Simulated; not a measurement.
Problem. Spin polarisation of the 5f12 shell in neutral fermium. Start: [Rn] 5f(up 6, down 6) 7s2; electrons of 5f are moved from spin down to spin up, other shells keep equal spins. Method: non-relativistic Kohn-Sham, r2SCAN, spin-polarised, spherical densities, point nucleus; meta-GGA in the generalised Kohn-Sham scheme; computed with a radial shooting solver on a logarithmic mesh with Libxc functionals. Estimate the energy gained and the exchange splitting at a moment of 2 Bohr magnetons.

Solution. At moment 2 the spin-polarisation energy is -0.843 eV and the 5f exchange splitting 1.686 eV, that is 0.843 eV per Bohr magneton; E = -I m^2/4 would give I = 0.843 eV.

Cost: two timed runs behind this took 0.25 s of wall time each, on one thread (processor not recorded).
